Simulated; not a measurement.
Pu, configuration [Rn] 5f6 7s1 7d1 (not the ground configuration).

Method: Dirac Kohn-Sham, PBEsol, spin-unpolarised, spherical densities, point nucleus; open shells fill j = l - 1/2 first; computed with a radial shooting solver on a logarithmic mesh with Libxc functionals.

Energy parts (hartree):
total: -29684.7636
kinetic: 36886.8324
electron-nucleus: -77113.3946
Hartree: 11032.9826
exchange-correlation: -491.1841

Orbitals (lengths in bohr, moments of r in powers of bohr; r(max) is where P^2 peaks):
| orbital | occ. | eigenvalue (hartree) | <r^2> | r(max) | small-component weight |
|---|---|---|---|---|---|
| 1s1/2 | 2 | -4485.877 | 0.0002458 | 0.007796 | 1.34e-01 |
| 2s1/2 | 2 | -844.6501 | 0.003609 | 0.04694 | 3.18e-02 |
| 2p1/2 | 2 | -814.8125 | 0.002477 | 0.03331 | 3.19e-02 |
| 2p3/2 | 4 | -658.1540 | 0.003640 | 0.04251 | 2.67e-02 |
| 3s1/2 | 2 | -214.6913 | 0.02337 | 0.1326 | 1.09e-02 |
| 3p1/2 | 2 | -201.1743 | 0.02096 | 0.1227 | 1.09e-02 |
| 3p3/2 | 4 | -164.8719 | 0.02706 | 0.1409 | 9.36e-03 |
| 3d3/2 | 4 | -143.7359 | 0.02025 | 0.1081 | 9.25e-03 |
| 3d5/2 | 6 | -136.4638 | 0.02186 | 0.1130 | 8.88e-03 |
| 4s1/2 | 2 | -55.39734 | 0.1079 | 0.2949 | 4.00e-03 |
| 4p1/2 | 2 | -49.27979 | 0.1074 | 0.2907 | 3.90e-03 |
| 4p3/2 | 4 | -39.70863 | 0.1345 | 0.3259 | 3.31e-03 |
| 4d3/2 | 4 | -30.04892 | 0.1331 | 0.3133 | 3.10e-03 |
| 4d5/2 | 6 | -28.30220 | 0.1416 | 0.3233 | 2.96e-03 |
| 4f5/2 | 6 | -15.58894 | 0.1335 | 0.2734 | 2.62e-03 |
| 4f7/2 | 8 | -15.12524 | 0.1377 | 0.2778 | 2.56e-03 |
| 5s1/2 | 2 | -12.43886 | 0.4577 | 0.6092 | 1.32e-03 |
| 5p1/2 | 2 | -10.02734 | 0.4954 | 0.6256 | 1.22e-03 |
| 5p3/2 | 4 | -7.69996 | 0.6215 | 0.6981 | 1.01e-03 |
| 5d3/2 | 4 | -4.18770 | 0.7810 | 0.7506 | 8.08e-04 |
| 5d5/2 | 6 | -3.84265 | 0.8355 | 0.7743 | 7.62e-04 |
| 5f5/2 | 6 | -0.20841 | 2.518 | 0.9868 | 3.32e-04 |
| 5f7/2 | 0 | -0.17157 | 2.782 | 1.008 | 3.12e-04 |
| 6s1/2 | 2 | -1.91617 | 2.260 | 1.297 | 3.13e-04 |
| 6p1/2 | 2 | -1.22543 | 2.869 | 1.417 | 2.46e-04 |
| 6p3/2 | 4 | -0.86364 | 3.881 | 1.624 | 1.81e-04 |
| 7s1/2 | 1 | -0.23543 | 16.33 | 3.316 | 4.19e-05 |
| 7d3/2 | 1 | -0.02610 | 158.2 | 11.04 | 3.88e-06 |
| 7d5/2 | 0 | -0.02517 | 164.4 | 11.32 | 3.90e-06 |

The highest occupied level is 7d3/2 at -0.710 eV. The configuration is held as typed, so some empty levels lie below it. The density falls to 0.001 e/bohr^3 at r = 4.59 bohr.

The run behind this took 0.24 s (wall time) on one thread (processor not recorded).
